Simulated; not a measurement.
Polarisability of the tantalum ion Ta+, [Xe] 4f14 5d3 6s1, at imaginary frequency. Calculated with a radial shooting solver on a logarithmic mesh with Libxc functionals: scalar-relativistic Kohn-Sham, LDA (Slater exchange, VWN5 correlation), spin-unpolarised, spherical densities, finite nucleus; Fermi nuclear charge, rms radius 5.3507 fm. Response by self-consistent Sternheimer equations with the Hartree and adiabatic LDA kernel, the relativistic mass of each level held fixed and spin-orbit coupling left out.

w (hartree)  alpha1(iw) (bohr^3)
0.00266                    40.21
0.0143                     40.05
0.0360                     39.22
0.0697                     36.82
0.118                      32.12
0.186                      25.61
0.280                      18.90
0.413                      13.26
0.605                      9.003
0.892                      5.918
1.35                       3.697
2.12                       2.109
3.59                       1.037
6.94                      0.4041
17.5                     0.09936

Static values: alpha1 = 40.21 bohr^3 (5.959 angstrom^3; uncoupled 69.39). C6 = 343.7, triple-dipole C9 = 9363 atomic units. One-pole (London) frequency 4 C6 / (3 alpha1^2) = 0.283 hartree, against 0.395 for minus the highest occupied eigenvalue.

Timing: the run behind this needed 0.87 s (wall time) on one thread (processor not recorded).
